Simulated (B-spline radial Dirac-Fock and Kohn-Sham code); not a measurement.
These are calculated numbers from an atomic code on a B-spline grid; the model is Dirac-Fock ΔSCF + Breit + QED. Correlation and solid-state effects are left out.

**Question.** An atom or ion in its tabulated ground configuration has these computed binding energies (the last is its least bound level). Which is it?

```csv
level,binding energy (eV)
K,139973.8
L1,33257.0
L2,32457.1
L3,27398.8
M1,13373.2
"M2,3",12191.4
```

**Answer.** Bk⁸³⁺: Z = 97 with 14 electrons, [Ne] 3s2 3p2. The hydrogen-like estimate √(E/Ry) = 101.4 for the K level lies 4.4 above Z (screening lowers it, relativity raises it); the outermost level, at 12191.4 eV, fixes the charge.

**Question.** An atom or ion in its tabulated ground configuration has these computed binding energies (the last is its least bound level). Which is it?

```
level  binding energy (eV)
   2s               1707.7
2p1/2               1524.2
2p3/2               1483.2
3p1/2                217.4
3d3/2                101.9
3d5/2                101.1
   4p                41.81
```

**Answer.** Se³⁺: Z = 34 with 31 electrons, [Ar] 3d10 4s2 4p1.
